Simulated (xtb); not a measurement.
H4Al2F4N2, singlet, at a GFN2-xTB geometry (such geometries of metal compounds can be far from the true shape); GFN1-xTB (xtb).

The xtb input:
```
$ xtb mol.xyz --gfn 1 --opt --json

# file mol.xyz
12

Al     1.33960302    -0.03754370    -0.02290209
Al    -1.33960302     0.03754370     0.02290209
N      0.03897850     1.40301869    -0.02003304
H      0.04165688     2.00172129    -0.84482882
H      0.07019173     2.02423356     0.78734413
F      2.12685349    -0.03881342     1.41993496
F      2.07594863    -0.07897428    -1.49178681
N     -0.03897850    -1.40301869     0.02003304
H     -0.07019173    -2.02423356    -0.78734413
H     -0.04165688    -2.00172129     0.84482882
F     -2.07594863     0.07897428     1.49178681
F     -2.12685349     0.03881342    -1.41993496
```

Q: Predict the main parts of the log of this xtb run.

A: 
```
   ID    Z sym.   atoms
    1   13 Al     1, 2
    2    7 N      3, 8
    3    1 H      4, 5, 9, 10
    4    9 F      6, 7, 11, 12

           -------------------------------------------------
          |                Calculation Setup                |
           -------------------------------------------------

           -------------------------------------------------
          |                 G F N 1 - x T B                 |
           -------------------------------------------------

          ...................................................
          :                      SETUP                      :
          :.................................................:
          :  # basis functions                  52          :
          :  # atomic orbitals                  50          :
          :  # shells                           26          :
          :  # electrons                        48          :
          :  # halogen bonds                     0          :
          :  max. iterations                   250          :
          :  Hamiltonian                  GFN1-xTB          :
          :  restarted?                      false          :
          :  GBSA solvation                  false          :
          :  PC potential                    false          :
          :  electronic temp.          300.0000000     K    :
          :  accuracy                    1.0000000          :
          :  -> integral cutoff          0.2500000E+02      :
          :  -> integral neglect         0.1000000E-07      :
          :  -> SCF convergence          0.1000000E-05 Eh   :
          :  -> wf. convergence          0.2000000E-04 e    :
          :  Broyden damping             0.4000000          :
          :  net charge                          0          :
          :  unpaired electrons                  0          :
          ...................................................

 iter      E             dE          RMSdq      gap      omega  full diag
   1    -32.1762882 -0.321763E+02  0.624E+00    4.57       0.0  T
   2    -32.2042825 -0.279943E-01  0.386E+00    5.04       1.0  T
   3    -32.2042609  0.216495E-04  0.385E-01    5.00       1.0  T
   4    -32.2043253 -0.644793E-04  0.421E-02    5.04       1.0  T
   5    -32.2043349 -0.954726E-05  0.107E-02    5.03       2.7  T
   6    -32.2043352 -0.360291E-06  0.138E-04    5.03     208.8  T
   7    -32.2043352 -0.395204E-10  0.645E-05    5.03     447.7  T

[...]
         :: total energy             -32.091223904114 Eh    ::
 * total energy  :   -32.0912239 Eh     change       -0.5684342E-12 Eh
 * total energy  :   -32.0925238 Eh     change       -0.1299873E-02 Eh
 * total energy  :   -32.0944741 Eh     change       -0.1950357E-02 Eh
 * total energy  :   -32.0947108 Eh     change       -0.2366576E-03 Eh
 * total energy  :   -32.0948779 Eh     change       -0.1671124E-03 Eh
 * total energy  :   -32.0949179 Eh     change       -0.4001428E-04 Eh
 * total energy  :   -32.0949395 Eh     change       -0.2157095E-04 Eh
 * total energy  :   -32.0949417 Eh     change       -0.2258168E-05 Eh
   *** GEOMETRY OPTIMIZATION CONVERGED AFTER 8 ITERATIONS ***
         :: total energy             -32.094941748192 Eh    ::
[...]

  Mulliken/CM5 charges         n(s)   n(p)   n(d)
     1Al    0.72223  0.73792   0.759  1.068  0.451
     2Al    0.72223  0.73792   0.759  1.068  0.451
     3N    -0.47412 -0.91631   1.481  3.994  0.000
     4H     0.23255  0.42983   0.767  0.000  0.000
     5H     0.23255  0.42983   0.767  0.000  0.000
     6F    -0.35661 -0.34064   1.773  5.584  0.000
     7F    -0.35661 -0.34064   1.773  5.584  0.000
     8N    -0.47412 -0.91631   1.481  3.994  0.000
     9H     0.23255  0.42983   0.767  0.000  0.000
    10H     0.23255  0.42983   0.767  0.000  0.000
    11F    -0.35661 -0.34064   1.773  5.584  0.000
    12F    -0.35661 -0.34064   1.773  5.584  0.000

Wiberg/Mayer (AO) data.
largest (>0.10) Wiberg bond orders for each atom

 ---------------------------------------------------------------------------
     #   Z sym  total        # sym  WBO       # sym  WBO       # sym  WBO
 ---------------------------------------------------------------------------
     1  13 Al   3.549 --     6 F    1.029     7 F    1.029     3 N    0.634
                             8 N    0.634     2 Al   0.152
     2  13 Al   3.549 --    12 F    1.029    11 F    1.029     8 N    0.634
                             3 N    0.634     1 Al   0.152
     3   7 N    3.303 --     5 H    0.902     4 H    0.902     1 Al   0.634
                             2 Al   0.634
     4   1 H    0.946 --     3 N    0.902
     5   1 H    0.946 --     3 N    0.902
     6   9 F    1.135 --     1 Al   1.029
     7   9 F    1.135 --     1 Al   1.029
     8   7 N    3.303 --     9 H    0.902    10 H    0.902     2 Al   0.634
                             1 Al   0.634
     9   1 H    0.946 --     8 N    0.902
    10   1 H    0.946 --     8 N    0.902
    11   9 F    1.135 --     2 Al   1.029
    12   9 F    1.135 --     2 Al   1.029
 ---------------------------------------------------------------------------

Topologies differ in total number of bonds
Writing topology from bond orders to xtbtopo.mol

 dipole moment from electron density (au)
     X       Y       Z
  -0.0000  -0.0000  -0.0000  total (Debye):    0.000

optimized geometry written to: xtbopt.xyz

           -------------------------------------------------
          | TOTAL ENERGY              -32.094941748192 Eh   |
          | GRADIENT NORM               0.000630093916 Eh/α |
          | HOMO-LUMO GAP               5.255084540907 eV   |
           -------------------------------------------------

normal termination of xtb
```
